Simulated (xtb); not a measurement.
xtb input (GFN-FF):

```bash
xtb mol.xyz --gfnff --opt tight --chrg 0 --uhf 2
```
mol.xyz:
```
2

O     -0.00000000    -0.00000000    -1.58507744
Te     0.00000000     0.00000000     0.24385807
```

End of the output:

```
         :::::::::::::::::::::::::::::::::::::::::::::::::::::
         ::                     SUMMARY                     ::
         :::::::::::::::::::::::::::::::::::::::::::::::::::::
         :: total energy              -0.176325908233 Eh    ::
         :: gradient norm              0.000168549283 Eh/a0 ::
         ::.................................................::
         :: bond energy               -0.132760415257 Eh    ::
         :: angle energy               0.000000000000 Eh    ::
         :: torsion energy             0.000000000000 Eh    ::
         :: repulsion energy           0.013007986421 Eh    ::
         :: electrostat energy        -0.056181375245 Eh    ::
         :: dispersion energy         -0.000392104151 Eh    ::
         :: HB energy                  0.000000000000 Eh    ::
         :: XB energy                  0.000000000000 Eh    ::
         :: bonded atm energy          0.000000000000 Eh    ::
         :: external energy            0.000000000000 Eh    ::
         :: add. restraining           0.000000000000 Eh    ::
         :: total charge               0.000000000000 e     ::
         :::::::::::::::::::::::::::::::::::::::::::::::::::::

           -------------------------------------------------
          |                Property Printout                |
           -------------------------------------------------

molecular dipole:
                 x           y           z       tot (Debye)
 q only:        0.000       0.000       1.355       3.443
           -------------------------------------------------
          |                Geometry Summary                 |
           -------------------------------------------------

      molecular mass/u    :      143.6025314
   center of mass at/Å    :        0.0000000       0.0000000       0.0280188
  moments of inertia/u·Å² :        0.4036214E-49   0.4595391E+02   0.4595391E+02
rotational constants/cm⁻¹ :        0.4176595E+51   0.3668378E+00   0.3668378E+00

optimized geometry written to: xtbopt.xyz

           -------------------------------------------------
          | TOTAL ENERGY               -0.176325908233 Eh   |
          | GRADIENT NORM               0.000168549283 Eh/α |
           -------------------------------------------------
########################################################################
[WARNING] Runtime exception occurred
-1- gfnff_setup: Could not read topology file.
########################################################################

------------------------------------------------------------------------
------------------------------------------------------------------------
 total:
 SCF:
 ANC optimizer:
```
